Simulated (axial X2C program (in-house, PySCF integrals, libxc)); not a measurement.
## Which molecule has these constants?

Computed with an in-house relativistic program for diatomic molecules, spin-free (one-electron X2C) or two-component (2c: spin–orbit coupling with atomic mean-field Coulomb and Gaunt terms, which also bring small scalar terms), in Dyall basis sets with cores contracted in-house; open shells are unrestricted.

A two-component PBE0 calculation in a Dyall 3-zeta basis gave Re = 2.183 Å, ωe = 607.3 cm⁻¹, De = 2.65 eV, dipole magnitude 0.57 D, Ω = 1/2.

Question: Which molecule is it?
A. BeCl
B. BeI
C. BeF
D. BeAt
E. BeBr

Answer: B. The others have BeCl 1.803 Å and 838.1 cm⁻¹ (Ω = 1/2); BeAt 2.295 Å and 531.1 cm⁻¹ (Ω = 1/2); BeBr 1.955 Å and 710.5 cm⁻¹ (Ω = 1/2); BeF 1.363 Å and 1258.2 cm⁻¹ (Ω = 1/2).

Each entry is the lowest single determinant of a limited PBE0 search at one distance. De goes to single-determinant-based atoms at the same level (for ions the charge split of lowest energy) and is withheld (n/a) where an atom does not fit its ground term or J level. Main or longest-lived isotopes. Some light 2c atoms are not at their ground J level, so De misses part of their lowering (0.04 eV or less). The functionals have no current term, which raises determinants with orbital currents.

Cost: 5 timed runs behind this (inputs of 2 atoms) took 3 to 15 s of wall time each (median 3.7 s), on 1 to 2 threads of various Arm Neoverse processors. The hosts were shared, so the times are rough.
